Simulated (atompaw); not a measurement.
# barium PAW (atompaw): all-electron and pseudo phase curves

```json
{"Element": "barium (Ba)", "Generator": "atompaw 4.2.0.5", "Type": "PAW", "Functional": "PBEsol", "Relativity": "scalar-relativistic", "Frozen core": "[Kr] 4d10", "Valence charge": "10", "Reference configuration": "5s2 5p6 5d0.5 6s1.5 6p0", "Partial waves": "5s (bound): rc 1.90 bohr; 6s (bound): rc 3.00 bohr; 5p (bound): rc 2.50 bohr; 6p (bound, empty): rc 3.00 bohr; 5d (bound): rc 3.00 bohr; 5d channel at 0.4 Ry: rc 3.00 bohr", "Local potential": "ultrasoft scheme with l = 3 at 0.5 Ry, radius 2.90 bohr", "Core correction": "smooth core density matched at 2.10 bohr", "Augmentation charge": "sinc compensation charge, radius 2.95 bohr; PAW radius 3.00 bohr; waves and projectors: custom polynom2 7 10 vanderbiltortho"}
```

The phase is arctan(r·u′/u) with u = r·R(r), unwrapped; energies in Ry, scanned from -4 to 5 Ry. A pole is an energy at which the radial function vanishes at the test radius. The pseudo phase is shifted by a multiple of π to meet the all-electron one at the reference energy, and phase errors are pseudo minus all-electron; the curves can meet again beyond the range given. Levels narrower than the energy grid can be missing from the lists of poles.

```tsv
channel	radius (bohr)	reference energy (Ry)	poles, all-electron	poles, pseudo	unbroken range about the reference energy with phases within 0.05 rad	phase error 1 Ry above the reference energy (rad)
s	3.01	-0.22	-2.29, 3.29	-2.29, 4.77	-2.5 to 0.4	+0.099
p	3.01	-0.08	-1.01, 4.51	-1.01	below 1.1	+0.017
d	3.01	-0.12	0.95	0.95	below 2.7	+0.000
```

Phases in the p channel:

```csv
E (Ry),all-electron,pseudo
-4.00,1.381,1.383
-3.52,1.362,1.364
-3.04,1.334,1.337
-2.56,1.287,1.290
-2.08,1.179,1.182
-1.60,0.402,0.410
-1.12,-1.505,-1.505
-0.64,-1.692,-1.692
-0.16,-1.787,-1.787
0.32,-1.891,-1.890
0.80,-2.074,-2.065
1.28,-2.579,-2.494
1.76,-3.752,-3.522
2.24,-4.310,-4.178
2.72,-4.499,-4.410
3.20,-4.591,-4.517
3.68,-4.648,-4.578
4.16,-4.688,-4.618
4.64,-4.721,-4.647
```

Time and hardware: the atompaw run behind this took 6.7 s (wall time) on one thread (processor not recorded).
